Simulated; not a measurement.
Spin states of CdCl2, started from a rough parent molecule geometry. Each multiplicity (1, 3) was relaxed separately from this start (or a copy with other small noise):

```xyz
3

Cd    -0.0223    -0.0154    -0.0011
Cl     1.6613     0.4163    -1.5662
Cl    -1.6390    -0.4009     1.5673
```

Charge 0. Energies are electronic, without zero-point terms. Runs at multiplicity 5 are not shown (unconverged, doubtful or too high), so this orders the listed states alone. The multiplicity alone is fixed; the spatial state is the one that the search reached.

Q: Which multiplicity is lowest with PBE0/def2-TZVP with def2 ECPs (unrestricted), and by how much?

A: Singlet < triplet. The singlet lies lowest; the triplet follows 70.0 kcal/mol above it.

| state | ΔE (kcal/mol) | <S²> | point group | bonding | Hessian |
|---|---|---|---|---|---|
| singlet | 0.0 | 0.00 | D∞h | same bonds, linear | minimum |
| triplet | 70.0 | 2.01 | C2v | same bonds, bent, 63°, with the ligands Cl···Cl only 2.66 Å apart | minimum |

- singlet: distances Cd1–Cl2 2.265 Å, Cd1–Cl3 2.265 Å; angles at Cd1 180°.
- triplet: distances Cd1–Cl2 2.565 Å, Cd1–Cl3 2.565 Å; angles at Cd1 63°.

Spin–orbit coupling is left out, which matters for heavy atoms.
